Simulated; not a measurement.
```yaml
crystal:
  periodic: [false, false, false]
  atoms:
    - {symbol: Be, position_ang: [0.739218, 0.721105, -2.683667]}
    - {symbol: O, position_ang: [0.924920, -0.832017, -2.833731]}
    - {symbol: Be, position_ang: [-0.742055, -0.720174, -2.682541]}
    - {symbol: O, position_ang: [-0.929744, 0.832680, -2.831870]}
    - {symbol: Be, position_ang: [-0.749714, 1.335232, -1.339301]}
    - {symbol: O, position_ang: [0.893785, 1.509318, -1.339715]}
    - {symbol: Be, position_ang: [1.319053, 0.813862, -0.001148]}
    - {symbol: O, position_ang: [1.395270, -0.832734, -0.001122]}
    - {symbol: Be, position_ang: [0.748284, -1.335248, -1.340729]}
    - {symbol: O, position_ang: [-0.896530, -1.508864, -1.338804]}
    - {symbol: Be, position_ang: [-1.318568, -0.814157, 0.001117]}
    - {symbol: O, position_ang: [-1.396211, 0.832557, 0.001134]}
    - {symbol: Be, position_ang: [-0.747856, 1.335187, 1.340699]}
    - {symbol: O, position_ang: [0.896071, 1.508863, 1.338488]}
    - {symbol: Be, position_ang: [0.742770, 0.720382, 2.682485]}
    - {symbol: O, position_ang: [-0.925148, 0.832222, 2.833555]}
    - {symbol: Be, position_ang: [0.750070, -1.335407, 1.339360]}
    - {symbol: O, position_ang: [-0.894245, -1.509357, 1.340065]}
    - {symbol: Be, position_ang: [-0.738705, -0.720801, 2.683723]}
    - {symbol: O, position_ang: [0.929345, -0.832639, 2.832003]}
basis:
  gaussian: {orbitals: def2-TZVP}
magnetization: {spin_polarized: true, initial_magnetization: 2}
hamiltonian: {xc: pbe0, dispersion: d4}
scf: {omitted_lower_state_checks: [starts]}
output: {orbitals: {seedname: orbitals}}
```

```sh
$ dft run in.yaml --threads 4 --pin off --events-out ev --progress --plain --max-ram 6963MiB
```

Question: Does this run fit into the memory that it is given?

Answer: No. It has 500 basis functions, and the program plans for 9 GiB where 7 GiB are given.

Timing: the PBE0-D4/def2-TZVP single point behind this (20 atoms in its input) lasted 15 s of wall time on 4 threads of Arm Neoverse V1. The host was shared, and the program was a development build.
